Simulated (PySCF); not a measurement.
PySCF job for 3-fluoro-2-(4-fluorothiophen-2-yl)thiophene (C8H4F2S2), SMILES Fc1csc(-c2sccc2F)c1, PBE0/def2-SVP. Geometry optimised at B3LYP-D3(BJ)/def2-SVP. One conformer was computed; it need not be the lowest.

```python
import numpy as np
from pyscf import gto, scf, dft, lo
from pyscf.data import radii
from pyscf.prop.polarizability import rks as pol

mol = gto.M(
    atom='''
    F     1.29045940   -3.81704246    0.00000000
    C     0.46862165   -2.76562089   -0.00000000
    C    -0.89689027   -2.87863512   -0.00000000
    S    -1.62871485   -1.30989886    0.00000000
    C    -0.07138721   -0.50891825   -0.00000001
    C     0.02782324    0.93514173    0.00000000
    S    -1.37088298    1.98706535   -0.00000000
    C    -0.38725976    3.41057911   -0.00000000
    C     0.95157977    3.11507266    0.00000000
    C     1.17155145    1.71222390   -0.00000000
    F     2.40283011    1.19022514   -0.00000000
    C     0.95818896   -1.43208178   -0.00000000
    H    -1.49322632   -3.78755660    0.00000000
    H    -0.85788331    4.39184648   -0.00000000
    H     1.75747996    3.84838584    0.00000001
    H     2.01422242   -1.17255188   -0.00000000
    ''',
    basis='def2-SVP',
    charge=0,
    spin=0,
    symmetry=True,
    max_memory=1600,
    verbose=4,
)
mf = dft.RKS(mol, xc='pbe0').density_fit(auxbasis='def2-universal-jkfit')
mf.grids.level = 3
mf.conv_tol = 1e-10
mf.max_cycle = 100
mf.kernel()
mf.analyze()

dm = mf.make_rdm1()
dma, dmb = (dm[0], dm[1]) if dm.ndim == 3 else (dm / 2, dm / 2)
S, Zs, sl = mol.intor('int1e_ovlp'), mol.atom_charges(), mol.aoslice_by_atom()[:, 2:]
def atom_sum(d, blocks=sl):
    return np.array([d[p0:p1].sum() for p0, p1 in blocks])
pop = {'Mulliken': (atom_sum(np.diag(dma @ S)), atom_sum(np.diag(dmb @ S)))}
for name, c in (('lowdin', lo.orth_ao(mol, 'lowdin', pre_orth_ao=None)), ('meta_lowdin', lo.orth_ao(mol, 'meta_lowdin'))):
    c = S @ c
    pop[name] = (atom_sum(np.diag(c.T @ dma @ c)), atom_sum(np.diag(c.T @ dmb @ c)))
orbo = mf.mo_coeff[:, mf.mo_occ > 0]
c = S @ lo.vec_lowdin(lo.iao.iao(mol, orbo), S)
ref = lo.iao.reference_mol(mol).aoslice_by_atom()[:, 2:]
pop['IAO'] = (atom_sum(np.diag(c.T @ dma @ c), ref), atom_sum(np.diag(c.T @ dmb @ c), ref))
for name, (a, b) in pop.items():
    print(name, 'charges', (Zs - a - b).round(4), 'spin', (a - b).round(4))
PS, RS = (dma + dmb) @ S, (dma - dmb) @ S
mayer = np.array([[(PS[a:b, c:d] * PS[c:d, a:b].T + RS[a:b, c:d] * RS[c:d, a:b].T).sum() for c, d in sl] for a, b in sl])
c = S @ lo.orth_ao(mol, 'lowdin', pre_orth_ao=None)
wa, wb = c.T @ dma @ c, c.T @ dmb @ c
wiberg = np.array([[2 * (wa[a:b, e:f]**2 + wb[a:b, e:f]**2).sum() for e, f in sl] for a, b in sl])
for i in range(mol.natm):
    for j in range(i):
        if max(mayer[i, j], wiberg[i, j]) > 0.1:
            print(f'bond order {mol.atom_symbol(j)}{j + 1}-{mol.atom_symbol(i)}{i + 1}: Mayer {mayer[i, j]:.3f}, Wiberg (Lowdin) {wiberg[i, j]:.3f}')
# multipoles about the centre of nuclear charge
Zn = np.array([gto.charge(mol.atom_pure_symbol(i)) for i in range(mol.natm)])
O = Zn @ mol.atom_coords() / Zn.sum()
R = mol.atom_coords() - O
with mol.with_common_orig(O):
    r, rr = mol.intor('int1e_r'), mol.intor('int1e_rr').reshape(3, 3, mol.nao, mol.nao)
dip = (Zs @ R - np.einsum('xij,ij->x', r, dma + dmb)) * 2.541746473
q2 = np.einsum('a,ax,ay->xy', Zs, R, R) - np.einsum('xyij,ij->xy', rr, dma + dmb)
quad = (1.5 * q2 - 0.5 * np.trace(q2) * np.eye(3)) * 1.3450342
print('dipole / D', dip.round(4), 'traceless quadrupole (Buckingham) / D A', quad.round(4))
# charges fitted to the electrostatic potential on shells of 1.4 to 2.0 van der Waals radii
rv = radii.VDW[Zn]
leb = dft.LebedevGrid.MakeAngularGrid(50)[:, :3]
pts = np.vstack([p for s in (1.4, 1.6, 1.8, 2.0) for i in range(mol.natm) for p in [mol.atom_coord(i) + s * rv[i] * leb]
                 for p in [p[(np.linalg.norm(p[:, None] - mol.atom_coords(), axis=2) >= s * rv - 1e-6).all(1)]]])
A = 1 / np.linalg.norm(pts[:, None] - mol.atom_coords(), axis=2)
V = A @ Zs - np.hstack([np.einsum('gij,ij->g', mol.intor('int1e_grids', grids=p), dma + dmb) for p in np.array_split(pts, 40)])
n = mol.natm
esp = np.linalg.solve(np.block([[A.T @ A, np.ones((n, 1))], [np.ones((1, n)), np.zeros((1, 1))]]), np.r_[A.T @ V, mol.charge])[:n]
print('ESP charges', esp.round(4))
p = pol.Polarizability(mf)
p.max_cycle_cphf = 60
try:
    alpha = p.polarizability()
except RuntimeError as err:
    print('polarisability failed:', err)
```

Output:

```
PySCF version 2.14.0

[INPUT] verbose = 4
[INPUT] num. atoms = 16
[INPUT] num. electrons = 102
[INPUT] charge = 0
[INPUT] spin (= nelec alpha-beta = 2S) = 0
[INPUT] symmetry True subgroup None
[INPUT] Mole.unit = angstrom
[INPUT] Symbol           X                Y                Z      unit          X                Y                Z       unit  Magmom
[INPUT]  1 F      1.290459400000  -3.817042460000   0.000000000000 AA    2.438614840871  -7.213164855236   0.000000000000 Bohr   0.0
[INPUT]  2 C      0.468621650000  -2.765620890000   0.000000000000 AA    0.885566574542  -5.226266046476   0.000000000000 Bohr   0.0
[INPUT]  3 C     -0.896890270000  -2.878635120000   0.000000000000 AA   -1.694876974087  -5.439831989354   0.000000000000 Bohr   0.0
[INPUT]  4 S     -1.628714850000  -1.309898860000   0.000000000000 AA   -3.077825001512  -2.475350096280   0.000000000000 Bohr   0.0
[INPUT]  5 C     -0.071387210000  -0.508918250000  -0.000000010000 AA   -0.134902275697  -0.961716112293  -0.000000018897 Bohr   0.0
[INPUT]  6 C      0.027823240000   0.935141730000   0.000000000000 AA    0.052578303498   1.767161757352   0.000000000000 Bohr   0.0
[INPUT]  7 S     -1.370882980000   1.987065350000   0.000000000000 AA   -2.590593381028   3.755009303113   0.000000000000 Bohr   0.0
[INPUT]  8 C     -0.387259760000   3.410579110000   0.000000000000 AA   -0.731814885465   6.445060444063   0.000000000000 Bohr   0.0
[INPUT]  9 C      0.951579770000   3.115072660000   0.000000000000 AA    1.798225150977   5.886634185520   0.000000000000 Bohr   0.0
[INPUT] 10 C      1.171551450000   1.712223900000   0.000000000000 AA    2.213911381337   3.235634234935   0.000000000000 Bohr   0.0
[INPUT] 11 F      2.402830110000   1.190225140000   0.000000000000 AA    4.540690831759   2.249199541172   0.000000000000 Bohr   0.0
[INPUT] 12 C      0.958188960000  -1.432081780000   0.000000000000 AA    1.810714709982  -2.706242352180   0.000000000000 Bohr   0.0
[...]
MO #177 (A' #127), energy= 2.62442164995965 occ= 0
MO #178 (A' #128), energy= 2.6688456919957 occ= 0
MO #179 (A' #129), energy= 2.69216620286498 occ= 0
MO #180 (A' #130), energy= 2.72247772529701 occ= 0
MO #181 (A' #131), energy= 2.78187847331318 occ= 0
MO #182 (A' #132), energy= 2.85450765779966 occ= 0
MO #183 (A' #133), energy= 2.92176292293315 occ= 0
MO #184 (A' #134), energy= 2.98198603672264 occ= 0
MO #185 (A" #51), energy= 3.07043228637554 occ= 0
MO #186 (A" #52), energy= 3.08390148653254 occ= 0
MO #187 (A' #135), energy= 3.08682766005291 occ= 0
MO #188 (A' #136), energy= 3.10796884771979 occ= 0
MO #189 (A' #137), energy= 3.21505071004225 occ= 0
MO #190 (A' #138), energy= 3.2847753240286 occ= 0
MO #191 (A" #53), energy= 3.32246262448452 occ= 0
MO #192 (A" #54), energy= 3.3394299021217 occ= 0
MO #193 (A' #139), energy= 3.53424832171962 occ= 0
MO #194 (A' #140), energy= 3.55518745488026 occ= 0
MO #195 (A' #141), energy= 3.87160308727756 occ= 0
MO #196 (A' #142), energy= 3.89219947480482 occ= 0
 ** Mulliken pop on meta-lowdin orthogonal AOs  **
 ** Mulliken pop  **
pop of  0 F 1s            1.99995
pop of  0 F 2s            1.81581
pop of  0 F 3s            0.00428
pop of  0 F 2px           1.79672
pop of  0 F 2py           1.70065
pop of  0 F 2pz           1.91823
pop of  0 F 3px           0.00191
pop of  0 F 3py           0.00169
pop of  0 F 3pz           0.00101
pop of  0 F 3dxy          0.00208
pop of  0 F 3dyz          0.00059
pop of  0 F 3dz^2         0.00075
pop of  0 F 3dxz          0.00037
pop of  0 F 3dx2-y2       0.00098
pop of  1 C 1s            1.99987
pop of  1 C 2s            0.90686
pop of  1 C 3s            0.00829
pop of  1 C 2px           0.91862
pop of  1 C 2py           0.82986
pop of  1 C 2pz           1.03726
pop of  1 C 3px           0.01208
pop of  1 C 3py           0.01225
pop of  1 C 3pz           0.00070
pop of  1 C 3dxy          0.00268
pop of  1 C 3dyz          0.00204
pop of  1 C 3dz^2         0.00153
pop of  1 C 3dxz          0.00190
pop of  1 C 3dx2-y2       0.00340
pop of  2 C 1s            1.99988
pop of  2 C 2s            1.01875
pop of  2 C 3s            0.00504
pop of  2 C 2px           1.04356
pop of  2 C 2py           1.02461
pop of  2 C 2pz           1.16976
pop of  2 C 3px           0.00668
pop of  2 C 3py           0.00608
pop of  2 C 3pz           0.00545
pop of  2 C 3dxy          0.00166
pop of  2 C 3dyz          0.00081
pop of  2 C 3dz^2         0.00187
pop of  2 C 3dxz          0.00083
pop of  2 C 3dx2-y2       0.00192
pop of  3 S 1s            2.00000
pop of  3 S 2s            1.99985
pop of  3 S 3s            1.67043
pop of  3 S 4s            0.00549
pop of  3 S 2px           1.99988
pop of  3 S 2py           1.99986
pop of  3 S 2pz           1.99994
pop of  3 S 3px           1.32654
pop of  3 S 3py           1.01714
pop of  3 S 3pz           1.68672
pop of  3 S 4px           0.00425
pop of  3 S 4py           0.00969
pop of  3 S 4pz           0.00106
pop of  3 S 3dxy          0.00947
pop of  3 S 3dyz          0.00830
pop of  3 S 3dz^2         0.00557
pop of  3 S 3dxz          0.00460
pop of  3 S 3dx2-y2       0.00618
pop of  4 C 1s            1.99988
pop of  4 C 2s            0.97114
pop of  4 C 3s            0.00602
pop of  4 C 2px           0.98296
pop of  4 C 2py           1.02146
pop of  4 C 2pz           1.09179
pop of  4 C 3px           0.00471
pop of  4 C 3py           0.00337
pop of  4 C 3pz           0.00300
pop of  4 C 3dxy          0.00165
pop of  4 C 3dyz          0.00119
pop of  4 C 3dz^2         0.00185
pop of  4 C 3dxz          0.00111
pop of  4 C 3dx2-y2       0.00162
pop of  5 C 1s            1.99988
pop of  5 C 2s            0.97278
pop of  5 C 3s            0.00623
pop of  5 C 2px           0.98827
pop of  5 C 2py           1.01876
pop of  5 C 2pz           1.14254
pop of  5 C 3px           0.00513
pop of  5 C 3py           0.00352
pop of  5 C 3pz           0.00374
pop of  5 C 3dxy          0.00211
pop of  5 C 3dyz          0.00124
pop of  5 C 3dz^2         0.00189
pop of  5 C 3dxz          0.00092
pop of  5 C 3dx2-y2       0.00106
pop of  6 S 1s            2.00000
pop of  6 S 2s            1.99985
pop of  6 S 3s            1.67044
pop of  6 S 4s            0.00548
pop of  6 S 2px           1.99989
pop of  6 S 2py           1.99985
pop of  6 S 2pz           1.99993
pop of  6 S 3px           1.35541
pop of  6 S 3py           0.98584
pop of  6 S 3pz           1.67981
pop of  6 S 4px           0.00374
pop of  6 S 4py           0.01051
pop of  6 S 4pz           0.00108
pop of  6 S 3dxy          0.01230
pop of  6 S 3dyz          0.00820
pop of  6 S 3dz^2         0.00560
pop of  6 S 3dxz          0.00467
pop of  6 S 3dx2-y2       0.00349
pop of  7 C 1s            1.99988
pop of  7 C 2s            1.01779
pop of  7 C 3s            0.00486
pop of  7 C 2px           1.02959
pop of  7 C 2py           1.04225
pop of  7 C 2pz           1.10156
pop of  7 C 3px           0.00632
pop of  7 C 3py           0.00498
pop of  7 C 3pz           0.00393
pop of  7 C 3dxy          0.00240
pop of  7 C 3dyz          0.00074
pop of  7 C 3dz^2         0.00184
pop of  7 C 3dxz          0.00099
pop of  7 C 3dx2-y2       0.00128
pop of  8 C 1s            1.99987
pop of  8 C 2s            0.97093
pop of  8 C 3s            0.00530
pop of  8 C 2px           1.06476
pop of  8 C 2py           1.03892
pop of  8 C 2pz           1.05723
pop of  8 C 3px           0.00739
pop of  8 C 3py           0.00674
pop of  8 C 3pz           0.00194
pop of  8 C 3dxy          0.00087
pop of  8 C 3dyz          0.00069
pop of  8 C 3dz^2         0.00143
pop of  8 C 3dxz          0.00071
pop of  8 C 3dx2-y2       0.00154
pop of  9 C 1s            1.99987
pop of  9 C 2s            0.91072
pop of  9 C 3s            0.00818
pop of  9 C 2px           0.75404
pop of  9 C 2py           0.98424
pop of  9 C 2pz           1.05476
pop of  9 C 3px           0.01284
pop of  9 C 3py           0.01004
pop of  9 C 3pz           0.00114
pop of  9 C 3dxy          0.00302
pop of  9 C 3dyz          0.00114
pop of  9 C 3dz^2         0.00152
pop of  9 C 3dxz          0.00266
pop of  9 C 3dx2-y2       0.00284
pop of  10 F 1s           1.99995
pop of  10 F 2s           1.81684
pop of  10 F 3s           0.00423
pop of  10 F 2px          1.60313
pop of  10 F 2py          1.89384
pop of  10 F 2pz          1.91704
pop of  10 F 3px          0.00132
pop of  10 F 3py          0.00227
pop of  10 F 3pz          0.00105
pop of  10 F 3dxy         0.00150
pop of  10 F 3dyz         0.00014
pop of  10 F 3dz^2        0.00073
pop of  10 F 3dxz         0.00081
pop of  10 F 3dx2-y2      0.00147
pop of  11 C 1s           1.99987
pop of  11 C 2s           0.97436
pop of  11 C 3s           0.00542
pop of  11 C 2px          1.09483
pop of  11 C 2py          1.00593
pop of  11 C 2pz          1.06907
pop of  11 C 3px          0.00598
pop of  11 C 3py          0.00872
pop of  11 C 3pz          0.00295
pop of  11 C 3dxy         0.00136
pop of  11 C 3dyz         0.00062
pop of  11 C 3dz^2        0.00140
pop of  11 C 3dxz         0.00068
pop of  11 C 3dx2-y2      0.00101
pop of  12 H 1s           0.84461
pop of  12 H 2s           0.01056
pop of  12 H 2px          0.00038
pop of  12 H 2py          0.00106
pop of  12 H 2pz          0.00042
pop of  13 H 1s           0.84970
pop of  13 H 2s           0.01032
pop of  13 H 2px          0.00024
pop of  13 H 2py          0.00121
pop of  13 H 2pz          0.00036
pop of  14 H 1s           0.85594
pop of  14 H 2s           0.01022
pop of  14 H 2px          0.00077
pop of  14 H 2py          0.00067
pop of  14 H 2pz          0.00028
pop of  15 H 1s           0.84927
pop of  15 H 2s           0.01153
pop of  15 H 2px          0.00133
pop of  15 H 2py          0.00041
pop of  15 H 2pz          0.00028
 [note: PySCF takes these on meta-Lowdin orbitals]
 ** Mulliken atomic charges  **
charge of    0F =     -0.24502
charge of    1C =      0.26263
charge of    2C =     -0.28689
charge of    3S =      0.24503
charge of    4C =     -0.09173
charge of    5C =     -0.14806
charge of    6S =      0.25391
charge of    7C =     -0.21843
charge of    8C =     -0.15832
charge of    9C =      0.25299
charge of   10F =     -0.24433
charge of   11C =     -0.17221
charge of   12H =      0.14297
charge of   13H =      0.13817
charge of   14H =      0.13211
charge of   15H =      0.13718
Dipole moment(X, Y, Z, Debye): -0.95271,  2.08604,  0.00000
Mulliken charges [-0.2019  0.2925 -0.1741  0.1212 -0.1175 -0.1638  0.1369 -0.0928 -0.0425
  0.2609 -0.2005 -0.0581  0.0723  0.0799  0.0431  0.0445] spin [0. 0. 0. 0. 0. 0. 0. 0. 0. 0. 0. 0. 0. 0. 0. 0.]
lowdin charges [-0.0607  0.0418 -0.2354  0.4243 -0.1832 -0.2324  0.4335 -0.1792 -0.0883
  0.0482 -0.0542 -0.0865  0.0407  0.0387  0.048   0.0446] spin [0. 0. 0. 0. 0. 0. 0. 0. 0. 0. 0. 0. 0. 0. 0. 0.]
meta_lowdin charges [-0.245   0.2626 -0.2869  0.245  -0.0917 -0.1481  0.2539 -0.2184 -0.1583
  0.253  -0.2443 -0.1722  0.143   0.1382  0.1321  0.1372] spin [0. 0. 0. 0. 0. 0. 0. 0. 0. 0. 0. 0. 0. 0. 0. 0.]
IAO charges [-0.2495  0.2716 -0.3649  0.3261 -0.13   -0.1928  0.3356 -0.2916 -0.2062
  0.2619 -0.2491 -0.2169  0.1808  0.176   0.1717  0.1773] spin [0. 0. 0. 0. 0. 0. 0. 0. 0. 0. 0. 0. 0. 0. 0. 0.]
bond order F1-C2: Mayer 1.078, Wiberg (Lowdin) 1.286
bond order F1-C3: Mayer 0.028, Wiberg (Lowdin) 0.102
bond order C2-C3: Mayer 1.532, Wiberg (Lowdin) 1.607
bond order C2-S4: Mayer 0.069, Wiberg (Lowdin) 0.158
bond order C3-S4: Mayer 1.118, Wiberg (Lowdin) 1.287
bond order C2-C5: Mayer 0.038, Wiberg (Lowdin) 0.107
bond order C3-C5: Mayer 0.106, Wiberg (Lowdin) 0.152
bond order S4-C5: Mayer 1.148, Wiberg (Lowdin) 1.261
bond order C5-C6: Mayer 1.142, Wiberg (Lowdin) 1.180
bond order C6-S7: Mayer 1.119, Wiberg (Lowdin) 1.238
bond order C6-C8: Mayer 0.109, Wiberg (Lowdin) 0.152
bond order S7-C8: Mayer 1.168, Wiberg (Lowdin) 1.325
bond order S7-C9: Mayer 0.078, Wiberg (Lowdin) 0.159
bond order C8-C9: Mayer 1.534, Wiberg (Lowdin) 1.641
bond order C6-C10: Mayer 1.472, Wiberg (Lowdin) 1.506
bond order S7-C10: Mayer 0.058, Wiberg (Lowdin) 0.148
bond order C8-C10: Mayer 0.003, Wiberg (Lowdin) 0.109
bond order C9-C10: Mayer 1.265, Wiberg (Lowdin) 1.300
bond order C10-F11: Mayer 1.079, Wiberg (Lowdin) 1.274
bond order C2-C12: Mayer 1.227, Wiberg (Lowdin) 1.295
bond order S4-C12: Mayer 0.069, Wiberg (Lowdin) 0.147
bond order C5-C12: Mayer 1.501, Wiberg (Lowdin) 1.543
bond order C3-H13: Mayer 0.964, Wiberg (Lowdin) 0.962
bond order C8-H14: Mayer 0.965, Wiberg (Lowdin) 0.962
bond order C9-H15: Mayer 0.987, Wiberg (Lowdin) 0.930
bond order C12-H16: Mayer 0.989, Wiberg (Lowdin) 0.927
dipole / D [-0.9527  2.086   0.    ] traceless quadrupole (Buckingham) / D A [[-1.7476  5.8809  0.    ]
 [ 5.8809 11.129   0.    ]
 [ 0.      0.     -9.3815]]
ESP charges [-0.1595  0.2727 -0.374   0.085  -0.0369 -0.1593  0.0478 -0.1622 -0.4227
  0.4383 -0.1888 -0.2217  0.2465  0.2119  0.2337  0.1893]
Isotropic polarizability 116.952704133
Polarizability anisotropy 113.753223183
```

Self-consistency was reached.

Cost: roughly 3 core-minutes.
